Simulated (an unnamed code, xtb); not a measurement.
One start, two levels: H8OSi3, drawn as O[SiH2][SiH2][SiH3].

```xyz
12

Si     0.1467    -0.8963     1.3340
Si     1.0108    -0.0291    -0.5320
Si    -0.4315     1.4472    -1.3823
O     -1.3404    -1.6689     0.9650
H     -0.0876     0.1819     2.3061
H      1.0856    -1.8769     1.8988
H      1.2478    -1.1026    -1.5083
H      2.2790     0.6459    -0.2194
H     -0.6692     2.5148    -0.3998
H     -1.6998     0.7674    -1.6840
H      0.1263     2.0237    -2.6144
H     -1.6678    -2.0072     1.8361
```
Charge 0, spin multiplicity 1.

With GFN2-xTB in xtb the first stationary point (very flat minimum (lowest mode 16 cm⁻¹; its symmetry is not resolved)) lies 43.0 kJ/mol below the start; the intended bonds are there; point group C1.

**Question.** What does PBE0/def2-TZVP, restricted in the unnamed code give from the same start?

**Answer.** The same connectivity: the first stationary point (minimum) lies 28.68 kJ/mol below the start; the intended bonds are there; point group C1.
Distances (Å): Si1–Si2 2.340, Si1–O4 1.655, Si1–H5 1.493, Si1–H6 1.493, Si2–Si3 2.341, Si2–H7 1.490, Si2–H8 1.492, Si3–H9 1.488, Si3–H10 1.486, Si3–H11 1.488, O4–H12 0.958; angles (°): Si2–Si1–O4 106.6, Si2–Si1–H5 110.0, Si2–Si1–H6 111.4, O4–Si1–H5 111.1, O4–Si1–H6 111.0, H5–Si1–H6 106.7, Si1–Si2–Si3 111.5, Si1–Si2–H7 110.2, Si1–Si2–H8 107.9, Si3–Si2–H7 109.7, Si3–Si2–H8 109.5, H7–Si2–H8 107.9, Si2–Si3–H9 109.9, Si2–Si3–H10 110.3 (the first ones only). PBE0: Another start of this set ends 81.7 kJ/mol lower at this level ([SiH3]O[SiH2][SiH3]; C1). Bonds are judged by distance (1.2 times the sum of covalent radii, 1.32 for bridging hydrogen, 1.5 where pieces are held stiffly; atoms across a flat four-ring of two O, N, S or halogen bridges, and doubly bridged s-block atoms, are not joined).
